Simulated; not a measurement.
Relaxation of CH5AlClNS (10 atoms, charge 0, multiplicity 1), to a largest force component of 0.015 eV/Å in at most 40 steps.

Level of theory: RKS PBE-D4/6-31G.

```xyz
10
Properties=species:S:1:pos:R:3
C -0.718 1.028 1.329
S -1.253 1.047 -0.436
Al 0.587 -0.044 -1.144
N 0.723 -1.944 -1.160
Cl 2.420 1.091 -1.732
H 0.185 1.645 1.444
H -1.532 1.585 1.907
H -0.615 0.053 1.691
H -0.132 -2.243 -1.732
H 0.419 -2.270 -0.165
```

Task: Where does it end, and by what steps?

Result: The forces met the threshold. The force dipped under the threshold on the way, but the program's further checks kept it going. Limits of this set-up: no polarisation functions. After 38 steps the energy has fallen by 1.284 eV; H10 moved furthest, 2.19 Å.

| step | energy less start (eV) | largest force component (eV/Å) | accepted |
| --- | --- | --- | --- |
| 0 | 0.0000 | 2.933 | yes |
| 2 | -0.4947 | 1.219 | yes |
| 4 | -0.6903 | 1.452 | yes |
| 6 | -0.9127 | 1.183 | yes |
| 8 | -1.0823 | 0.699 | yes |
| 10 | -1.1473 | 0.232 | yes |
| 12 | -1.1604 | 0.573 | yes |
| 14 | -1.2282 | 0.238 | yes |
| 16 | -1.2551 | 0.468 | yes |
| 18 | -1.2768 | 0.185 | yes |
| 20 | -1.2821 | 0.031 | yes |
| 22 | -1.2824 | 0.027 | yes |
| 24 | -1.2830 | 0.046 | yes |
| 26 | -1.2832 | 0.022 | yes |
| 28 | -1.2834 | 0.028 | yes |
| 30 | -1.2825 | 0.129 | no |
| 32 | -1.2836 | 0.017 | yes |
| 34 | -1.2837 | 0.018 | yes |
| 36 | -1.2838 | 0.011 | yes |
| 38 | -1.2838 | 0.011 | yes |

```xyz
10
Properties=species:S:1:pos:R:3
C -0.805 1.568 1.396
S -1.441 0.124 0.314
Al 0.472 -0.638 -0.590
N 0.524 -2.034 -1.705
Cl 2.375 0.367 -0.090
H -0.293 2.314 0.774
H -1.705 2.004 1.849
H -0.132 1.190 2.176
H -0.296 -2.564 -1.994
H 1.384 -2.383 -2.125
```

Run time: 2.5 min on 1 thread of Intel(R) Xeon(R) Processor @ 2.70GHz, with other jobs on the host, peak memory 0.21 GiB.
